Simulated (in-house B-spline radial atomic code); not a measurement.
Ionisation energies along the 80-electron series, configuration [Xe] 4f14 5d10 5f1 6s1, as differences of self-consistent energies. NIST's values go from ground level to ground level; the uncertainty of those that are theory runs from under 0.1 % in few-electron ions to several per cent in heavy many-electron ones. Computed with an all-electron radial atomic-structure program (B-spline basis): non-relativistic Hartree-Fock, average of the configuration, point nuclei.

For ions that NIST doesn't list, the configuration is carried over from the isoelectronic series.

This level leaves out relativity, spin-orbit splitting included, which matters for heavy ions.

```json
{"ion": "Lr23+", "configuration after": "[Xe] 4f14 5d10 5f1", "ionisation energy (eV)": "468.6", "IE/(q+1)² (eV)": "0.81357", "-ε less Coulomb ΔSCF (eV)": "0.16831", "tabulated value (eV)": "540", "tabulated kind": "tabulated theory", "computed minus tabulated (eV)": "-71.4"}
{"ion": "Rf24+", "configuration after": "[Xe] 4f14 5d10 5f1", "ionisation energy (eV)": "?", "IE/(q+1)² (eV)": "?", "-ε less Coulomb ΔSCF (eV)": "?", "tabulated value (eV)": "-", "tabulated kind": "-", "computed minus tabulated (eV)": "-"}
{"ion": "Db25+", "configuration after": "[Xe] 4f14 5d10 5f1", "ionisation energy (eV)": "530.4", "IE/(q+1)² (eV)": "0.78456", "-ε less Coulomb ΔSCF (eV)": "0.16909", "tabulated value (eV)": "-", "tabulated kind": "-", "computed minus tabulated (eV)": "-"}
{"ion": "Sg26+", "configuration after": "[Xe] 4f14 5d10 5f1", "ionisation energy (eV)": "?", "IE/(q+1)² (eV)": "?", "-ε less Coulomb ΔSCF (eV)": "?", "tabulated value (eV)": "-", "tabulated kind": "-", "computed minus tabulated (eV)": "-"}
{"ion": "Bh27+", "configuration after": "[Xe] 4f14 5d10 5f1", "ionisation energy (eV)": "595.3", "IE/(q+1)² (eV)": "0.75934", "-ε less Coulomb ΔSCF (eV)": "0.16995", "tabulated value (eV)": "-", "tabulated kind": "-", "computed minus tabulated (eV)": "-"}
{"ion": "Hs28+", "configuration after": "[Xe] 4f14 5d10 5f1", "ionisation energy (eV)": "629.0", "IE/(q+1)² (eV)": "0.74792", "-ε less Coulomb ΔSCF (eV)": "0.1704", "tabulated value (eV)": "-", "tabulated kind": "-", "computed minus tabulated (eV)": "-"}
```

Fill in the row of Rf24+.

ionisation energy (eV): 499.1; IE/(q+1)² (eV): 0.79854; -ε less Coulomb ΔSCF (eV): 0.16868.

Fill in the row of Sg26+.

ionisation energy (eV): 562.4; IE/(q+1)² (eV): 0.77152; -ε less Coulomb ΔSCF (eV): 0.16951.

Run times: 12 timed runs behind this needed 0.07 to 0.14 s of wall time each (median 0.13 s), on one thread (processor not recorded).
